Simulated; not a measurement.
Ionisation ladder of dysprosium, from Dy44+ to Dy65+. Each ion is in the ground configuration listed by NIST, and IE = E(next ion) - E(this ion), with E = 0 for the bare nucleus. Calculated with a radial shooting solver on a logarithmic mesh with Libxc functionals: scalar-relativistic Kohn-Sham, exchange-only LDA, spin-polarised, spherical densities, point nucleus; open shells are filled with parallel spins first (spin-orbit coupling, left out, can overturn this in heavy ions).

| species | configuration | E (hartree) | IE, Delta-SCF (eV) | IE, NIST (eV) | kind | error (eV) |
|---|---|---|---|---|---|---|
| Dy44+ | [Ar] 3d4 | -10560.8841 | 3591.1 | 3607 | theory | -15.9 |
| Dy45+ | [Ar] 3d3 | -10428.9120 | 3708.0 | 3725 | theory | -17.0 |
| Dy46+ | [Ar] 3d2 | -10292.6447 | 3825.8 | 3852 | theory | -26.2 |
| Dy47+ | [Ar] 3d1 | -10152.0482 | 3944.4 | 3970 | theory | -25.6 |
| Dy48+ | [Ar] | -10007.0952 | 4363.9 | 4303 | theory | +60.9 |
| Dy49+ | [Ne] 3s2 3p5 | -9846.7243 | 4468.4 | 4407 | theory | +61.4 |
| Dy50+ | [Ne] 3s2 3p4 | -9682.5141 | 4571.4 | 4523 | theory | +48.4 |
| Dy51+ | [Ne] 3s2 3p3 | -9514.5190 | 4706.9 | 4629 | theory | +77.9 |
| Dy52+ | [Ne] 3s2 3p2 | -9341.5447 | 4814.2 | 4945 | theory | -130.8 |
| Dy53+ | [Ne] 3s2 3p1 | -9164.6262 | 4920.0 | 5066 | theory | -146.0 |
| Dy54+ | [Ne] 3s2 | -8983.8184 | 5306.6 | 5296 | theory | +10.6 |
| Dy55+ | [Ne] 3s1 | -8788.8049 | 5422.1 | 5412 | theory | +10.1 |
| Dy56+ | [Ne] | -8589.5446 | 12332.9 | 12081 | theory | +251.9 |
| Dy57+ | [He] 2s2 2p5 | -8136.3200 | 12619.8 | 12370 | theory | +249.8 |
| Dy58+ | [He] 2s2 2p4 | -7672.5491 | 12901.4 | 12690 | theory | +211.4 |
| Dy59+ | [He] 2s2 2p3 | -7198.4321 | 13286.1 | 12986 | theory | +300.1 |
| Dy60+ | [He] 2s2 2p2 | -6710.1773 | 13582.7 | 14144 | theory | -561.3 |
| Dy61+ | [He] 2s2 2p1 | -6211.0231 | 13873.6 | 14495 | theory | -621.4 |
| Dy62+ | [He] 2s2 | -5701.1759 | 14952.8 | 14936 | theory | +16.8 |
| Dy63+ | [He] 2s1 | -5151.6705 | 15242.9 | 15228.1 | theory | +14.8 |
| Dy64+ | [He] | -4591.5039 | 61855 | 61736.6 | theory | +118.8 |
| Dy65+ | 1s1 | -2318.3607 | 63086 | 63073.2 | theory | +12.6 |

Reference values: NIST Atomic Spectra Database (exp. = measured, semi-emp. = semi-empirical, theory = theoretical value adopted there). The ionisation energy per charge of the ion left behind rises most, in proportion, at Dy64+ ([He]), from 238.17 to 951.62 eV. Open shells are spherical and high-spin; term and fine-structure splittings are not resolved. Spin-orbit splitting is averaged out at the scalar-relativistic level. Nuclear size, the Breit interaction and QED, all absent here, shift the 1s and 2s values of heavy ions.

Cost: 22 timed runs behind this needed 0.02 to 0.14 s of wall time each (median 0.1 s), on one thread (processor not recorded).
